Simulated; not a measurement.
CH2F3In⁺, that is InH2(CF3) with one electron fewer. Charge 1, multiplicity 2. Geometry PBE0-D4/def2-SVP, that of the neutral singlet; atoms count from 1.

```xyz
7

In    0.3098   -0.1885    1.2181
H     1.2021   -1.6198    1.5710
H    -0.1621    1.0347    2.3364
C    -0.2537    0.1325   -0.9133
F    -0.4769   -1.0131   -1.5797
F     0.7382    0.7707   -1.5676
F    -1.3574    0.8835   -1.0648
```

In the def2 sets In takes a core potential; there is no spin–orbit coupling.

**Question.** Estimate the Mulliken populations from the PBE0/def2-TZVP orbitals of the program.

**Answer.** 
| atom | charge (e) | spin (α − β) |
| --- | --- | --- |
| In1 | 0.56 | 0.10 |
| H2 | 0.09 | 0.08 |
| H3 | 0.09 | 0.08 |
| C4 | 0.38 | 0.44 |
| F5 | -0.04 | 0.10 |
| F6 | -0.05 | 0.10 |
| F7 | -0.04 | 0.10 |
Mulliken values depend strongly on the basis.

**Question.** Where does the spin sit?

**Answer.** Summed by element: In 0.10, H 0.15, C 0.44, F 0.31, of 1 unpaired in all. Largest on single atoms: C4 0.44, F6 0.10, F7 0.10.

**Question.** And the Mayer bond orders between heavy atoms (over 0.3)?

**Answer.** In1–C4 0.50 (2.23 Å); C4–F5 1.21 (1.34 Å); C4–F6 1.19 (1.35 Å); C4–F7 1.21 (1.34 Å).
